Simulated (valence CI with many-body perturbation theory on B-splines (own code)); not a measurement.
The numbers below are computed, except where a source is named.
# Energy levels of Md51+

Method: relativistic CI+MBPT: four valence electrons over a frozen Dirac-Fock core [Kr] 4d10, radial functions for each j: 7 s, 7 p, 7 d, 7 f, 4 g, 2 h, with the one-electron correlation potential Σ1, the two-electron term Σ2, the three-electron term Σ3, Breit, model QED; selected CI, second order for the rest, scaled by the run's own slope (own B-spline code, finite nucleus).

The last digits are not significant, and no measured levels were compared; by estimate large intervals hold to a few tenths of a per cent, small ones and those within an open d or f shell to about a per cent. The list stops below the first excitations out of the core.

Levels 1 to 45 of 107, with energies above the lowest level, (4f5/2^4) J=4. "Leading %" is the weight of the configuration and term that name the level; weights of strongly mixed levels are sums over their largest components and can fall short. In the jj column 3d3/2^4 stands for four electrons in 3d with j = 3/2.

```tsv
No.	Configuration	Term	J	E (eV)	Leading %	Leading jj	g
1	4f4	3H	4	0.000	39	4f5/2^4 (95 %)	0.774
2	4f4	3F	2	6.349	38	4f5/2^4 (98 %)	0.854
3	4f4	3P	0	19.953	59	4f5/2^4 (97 %)	
4	4f4	5I	5	20.425	68	4f5/2^3 4f7/2 (96 %)	0.941
5	4f4	5I	4	24.158	35	4f5/2^3 4f7/2 (94 %)	0.948
6	4f4	5F	1	25.625	59	4f5/2^3 4f7/2 (99 %)	0.260
7	4f4	3K	6	26.054	42	4f5/2^3 4f7/2 (92 %)	0.965
8	4f4	3L	7	27.094	37	4f5/2^3 4f7/2 (96 %)	0.981
9	4f4	3G	3	27.386	45	4f5/2^3 4f7/2 (99 %)	0.951
10	4f4	3M	8	27.774	33	4f5/2^3 4f7/2 (98 %)	0.994
11	4f4	5G	2	27.819	40	4f5/2^3 4f7/2 (98 %)	0.775
12	4f4	5G	3	28.643	38	4f5/2^3 4f7/2 (99 %)	1.063
13	4f4	3P	2	30.102	30	4f5/2^3 4f7/2 (96 %)	1.302
14	4f4	3G	5	32.556	24	4f5/2^3 4f7/2 (95 %)	1.048
15	4f4	3F	4	36.333	28	4f5/2^3 4f7/2 (94 %)	1.112
16	4f4	5D	1	39.188	60	4f5/2^3 4f7/2 (98 %)	1.492
17	4f4	5G	4	41.676	23	4f5/2^3 4f7/2 (84 %)	1.087
18	4f4	3H	6	42.354	31	4f5/2^3 4f7/2 (91 %)	1.049
19	4f4	5I	6	44.522	56	4f5/2^2 4f7/2^2 (92 %)	1.008
20	4f4	3G	5	44.998	26	4f5/2^3 4f7/2 (78 %)	1.116
21	4f4	5D	2	45.360	37	4f5/2^3 4f7/2 (80 %)	1.260
22	4f4	3F	3	45.404	25	4f5/2^3 4f7/2 (84 %)	1.146
23	4f4	5I	7	47.534	49	4f5/2^2 4f7/2^2 (93 %)	1.044
24	4f4	3M	8	48.988	39	4f5/2^2 4f7/2^2 (95 %)	1.058
25	4f4	3H	4	49.815	27	4f5/2^2 4f7/2^2 (96 %)	0.996
26	4f4	3G	5	50.287	18	4f5/2^2 4f7/2^2 (92 %)	1.069
27	4f4	5F	2	50.836	57	4f5/2^2 4f7/2^2 (98 %)	0.976
28	4f4	3G	3	51.236	44	4f5/2^2 4f7/2^2 (98 %)	0.956
29	4f4	3P	1	52.453	62	4f5/2^2 4f7/2^2 (98 %)	1.008
30	4f4	5S	2	52.918	40	4f5/2^2 4f7/2^2 (92 %)	1.305
31	4f4	3M	9	53.158	73	4f5/2^2 4f7/2^2 (100 %)	1.030
32	4f4	3L	8	53.671	60	4f5/2^2 4f7/2^2 (98 %)	1.008
33	4f4	3F	4	54.118	44	4f5/2^2 4f7/2^2 (96 %)	1.196
34	4f4	3P	0	54.872	90	4f5/2^2 4f7/2^2 (98 %)	
35	4f4	3H	5	55.103	40	4f5/2^2 4f7/2^2 (93 %)	1.036
36	4f4	3I	6	55.342	49	4f5/2^2 4f7/2^2 (97 %)	1.030
37	4f4	3F	2	55.385	39	4f5/2^2 4f7/2^2 (98 %)	0.726
38	4f4	5G	4	56.601	28	4f5/2^2 4f7/2^2 (84 %)	1.054
39	4f4	3D	3	56.688	38	4f5/2^2 4f7/2^2 (91 %)	1.132
40	4f4	3I	7	56.695	38	4f5/2^2 4f7/2^2 (96 %)	1.037
41	4f4	1I	6	57.571	33	4f5/2^2 4f7/2^2 (91 %)	1.059
42	4f4	1N	10	58.934	54	4f5/2^2 4f7/2^2 (97 %)	1.038
43	4f4	3H	4	60.157	39	4f5/2^2 4f7/2^2 (98 %)	1.096
44	4f4	3K	6	60.992	40	4f5/2^2 4f7/2^2 (94 %)	1.073
45	4f4	3I	5	61.116	28	4f5/2^2 4f7/2^2 (86 %)	1.038
```

Where two levels of one J and parity lie close, their mixing, g and order are uncertain.

The ionisation energy to 4f3 4I°_9/2 of the next ion comes out as 2829.5 eV (NIST: 2760 ± 140 eV (theoretical)). All 107 levels together are meant to be complete up to 286.371 eV.

The calculation behind this took 2.2 min of wall time on one thread of Intel Xeon at 2.3 GHz. The host was shared with other jobs, which can slow a run.
